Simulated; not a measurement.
Input:

Input:
```yaml
crystal:
  periodic: [false, false, false]
  atoms:
    - {symbol: Pb, position_ang: [0.02234031, 0.02121021, 0.02109432]}
    - {symbol: H, position_ang: [0.64612188, -1.25899188, -1.22459090]}
    - {symbol: H, position_ang: [-1.22547334, 0.71060977, -1.22286783]}
    - {symbol: H, position_ang: [-1.25255404, -1.19085544, 0.71772460]}
basis:
  gaussian:
    orbitals: def2-SVP
total_charge: -1
magnetization: {spin_polarized: false}
correlation: {method: ccsdt, electrons: outside_noble_gas}
```

Question: What final total energy does it print?

Answer: -193.65575 Eh (CCSDT/def2-SVP). The basis has 41 functions.

Whether it binds its extra electron was not tested at this geometry.
